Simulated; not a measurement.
Program: an electronic-structure code. Geometries: PBE0-D4/def2-TZVP. ΔE: electronic, gas phase. CCSD(T)/CBS adds triple-zeta CCSD(T) − MP2 to the extrapolated MP2 energy (def2 sets, frozen cores). DFT in def2-TZVPP. B3LYP here is the variant with VWN-RPA as its local correlation; programs differ in this. For Br outer-core shells are correlated without core-valence functions, which leaves a few kJ/mol of doubt a bond. Scalar relativity is left out up to krypton. One conformer a species, not always the lowest.

Consider the ligand exchange at the Si–N bond: `CN([SiH2]Cl)[SiH2]Cl` + HBr → `Cl[SiH2]Br` + `CN[SiH2]Cl`.

`CN([SiH2]Cl)[SiH2]Cl`:

Z-matrix (Å, degrees):
```
C
N 1 1.467
H 1 1.093 2 110.5
H 1 1.094 2 111.7 3 -120.2
H 1 1.093 2 110.7 3 118.6
Si 2 1.713 1 118.1 3 23.8
Si 2 1.716 1 117.6 3 -160.8
Cl 6 2.063 2 112.0 1 72.3
H 6 1.477 2 108.9 1 -168.8
H 6 1.480 2 109.6 1 -44.4
Cl 7 2.060 2 110.6 1 68.6
H 7 1.477 2 108.6 1 -172.3
H 7 1.480 2 111.0 1 -47.9
```

HBr:

```xyz
2

Br   -0.616   -0.319   -0.153
H     0.616    0.319    0.153
```

`Cl[SiH2]Br`:

```xyz
5

Cl    1.465   -0.176   -1.320
Si    0.028   -0.092    0.127
Br   -1.584    1.291   -0.468
H     0.642    0.416    1.369
H    -0.552   -1.439    0.291
```

`CN[SiH2]Cl`:

Cartesian coordinates in Å:
```
C 0.840 -0.743 0.857
N -0.462 -0.307 0.393
Si -0.693 0.909 -0.768
Cl -0.091 0.404 -2.688
H 1.266 -1.550 0.250
H 0.789 -1.082 1.895
H 1.537 0.097 0.824
H -1.179 -1.010 0.483
H -2.140 1.202 -0.845
H 0.134 2.081 -0.403
```

| level | ΔE (kJ/mol) |
| --- | --- |
| PBE0-D4 | -30.7 |
| ωB97M-V | -26.3 |
| B3LYP | -36.7 |
| SCS-MP2/def2-QZVPP | -25.5 |

(1) What does CCSD(T)/CBS give? (Estimate.)

Largest T1 diagnostic among the species: 0.010.

Results:

(1) The program gave: -25.8 kJ/mol. The listed levels differ from it by -4.9, -0.5, -10.9, 0.3 kJ/mol.

The D4 term adds +12.6 kJ/mol with B3LYP and +7.5 kJ/mol with PBE0; it sums over pairs of atoms, weighted by their polarisabilities, and B3LYP, whose exchange is more repulsive, gets the larger term. In def2-TZVPP, CCSD(T) changes the Hartree–Fock value by +17.9 kJ/mol (the triples alone add +2.3 kJ/mol) and MP2 changes it by +15.8 kJ/mol.

CCSD(T)/CBS has its own doubt, a few kJ/mol and more with outer-core shells, so smaller differences from it don't rank the levels.

Wall-clock times of runs on species here (2 to 13 atoms): PBE0-D4/def2-TZVPP single point (4 runs), 0.5 to 3.6 s each on 2 threads, plus one NVIDIA H100 GPU for one of the runs; B97M-V/def2-TZVPP single point (3 runs), 1.4 to 9.5 s each on 2 threads; CCSD(T)/def2-QZVPP single point, 6.5 s on 2 threads; CCSD(T)/def2-TZVPP single point (4 runs), 0.89 to 95 s each on 2 threads, plus one NVIDIA H100 GPU for one of the runs; PBE0-D4/def2-TZVP relaxation (4 runs), 2.5 to 63 s each on 2 threads, plus one NVIDIA H100 GPU for one of the runs; PBE0-D4/def2-TZVP vibrational analysis (3 runs), 3.5 s to 2.5 min each on 2 threads. The processor was AMD EPYC 7R13 (where recorded). Some hosts and some GPUs were shared with other jobs. The program was a development build.
